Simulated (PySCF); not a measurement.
Cards and structures have been mixed up. Pair them.

Structures:
1. `CN(C)C(=O)[SiH2]C(C)=O`
2. `[O+]#[C-]->[W-]([Cl])(<-[C-]#[O+])(<-[C-]#[O+])(<-[C-]#[O+])<-[C-]#[O+]`
3. `CBC[SiH3]`
4. `CC(C)O[SiH2]O`

Card P (geometry PBE0-D3(BJ)/def2-SVP):
* Rotational constants A, B, C: 2.103, 0.873, 0.743 GHz
* Static isotropic polarisability (CAM-B3LYP/def2-SVPD): 104.0 au
* 13C chemical shifts (computed TMS as zero) by class (GIAO PBE/pcSseg-1): 237.5 (1 C), 169.5 (1 C), 43.9 (1 C), 34.8 (2 C) ppm
* Isotropic shieldings of nuclei other than C and H, by class (GIAO PBE/pcSseg-1): 114 (1 N), -467 (1 O), -159 (1 O), 406 (1 Si) ppm
* HOMO energy (CAM-B3LYP/def2-SVPD): -8.26 eV

Card Q (geometry PBE0-D3(BJ)/def2-SVP):
- Rotational constants A, B, C: 5.943, 1.476, 1.254 GHz
- Static isotropic polarisability (PBE0/def2-SVPD): 71.8 au
- Dipole moment (PBE0/def2-SVPD): 2.17 D
- Strongest line among the 10 lowest singlet transitions (TDDFT PBE0/def2-SVPD): S6 at 8.17 eV (152 nm, f = 0.052)
- Point group: C1
- Lowest triplet excitation (Tamm–Dancoff) (TDA PBE0/def2-SVPD): 6.89 eV
- HOMO energy (PBE0/def2-SVPD): -8.14 eV

Card R (geometry PBE0-D3(BJ)/def2-SVP):
- Rotational constants A, B, C: 11.944, 2.752, 2.528 GHz
- Static isotropic polarisability (PBE0/def2-SVPD): 69.1 au
- Point group: C1
- 13C chemical shifts (computed TMS as zero) by class (GIAO PBE0/pcSseg-1): 20.3 (1 C), 16.5 (1 C) ppm
- Lowest singlet excitation (TDDFT PBE0/def2-SVPD): 6.03 eV (206 nm, f = 0.010)
- HOMO energy (PBE0/def2-SVPD): -8.63 eV

Card S (geometry PBE0-D3(BJ)/def2-SVP):
* Rotational constants A, B, C: 0.586, 0.584, 0.584 GHz
* Static isotropic polarisability (PBE0/def2-SVPD): 155.7 au
* Lowest triplet excitation (Tamm–Dancoff) (TDA PBE0/def2-SVPD): 2.43 eV
* Strongest line among the 10 lowest singlet transitions (TDDFT PBE0/def2-SVPD): S1/S2 at 2.85 eV (435 nm, f = 0.018 summed over these states)
* Lowest singlet excitation (TDDFT PBE0/def2-SVPD): 2.85 eV (435 nm, f = 0.018 summed over 2 states within 0.01 eV)

Each SMILES stands for a single optimised conformer of the isolated species (atoms past krypton carry core potentials, spin–orbit coupling is left out). Electronic properties by PySCF. NMR classes are plain means over equivalent atoms (diastereotopic ones count apart unless rotation or inversion swaps them), as if these changed places fast.

**Question.** Which card belongs to which structure?

**Answer.** P = 1, Q = 4, R = 3, S = 2. What ties each card to its structure:
- 1 (card P), C5H11NO2Si, monoisotopic mass 145.1 u, 9 heavy atoms: 5 C in 4 classes; the least shielded carbon (237.5 ppm) is a carbonyl carbon; an asymmetric top with C = 0.743 GHz; polarisability 104.0 au for 78 electrons.
- 2 (card S), [C5ClO5W]-, monoisotopic mass 358.9 u, 12 heavy atoms: a symmetric top whose three constants happen to lie close together with C = 0.584 GHz, the lowest such constant on the cards; polarisability 155.7 au for 162 electrons.
- 3 (card R), C2H9BSi, monoisotopic mass 72.1 u, 4 heavy atoms: 2 C in 2 classes; the least shielded carbon (20.3 ppm) is an sp3 carbon bound to silicon; an asymmetric top with C = 2.528 GHz, the highest such constant on the cards; polarisability 69.1 au for 40 electrons.
- 4 (card Q), C3H10O2Si, monoisotopic mass 106.0 u, 6 heavy atoms: an asymmetric top with C = 1.254 GHz; polarisability 71.8 au for 58 electrons; dipole 2.17 D.

Wall times: PBE0/pcSseg-1 NMR shielding (13 atoms), 33 s; PBE/pcSseg-1 NMR shielding (20 atoms), 59 s; PBE0-D3(BJ)/def2-SVP geometry optimisation (4 runs, 12 to 20 atoms), 59 s to 3.5 min each; TDDFT PBE0/def2-SVPD (3 runs, 12 to 16 atoms), 99 s to 6.2 min each; TDDFT CAM-B3LYP/def2-SVPD (20 atoms), 10 min. They ran on one thread of various Arm Neoverse and Intel Xeon processors. The times give a sense of scale, and aren't a controlled comparison. The hosts were shared, so the times are rough.
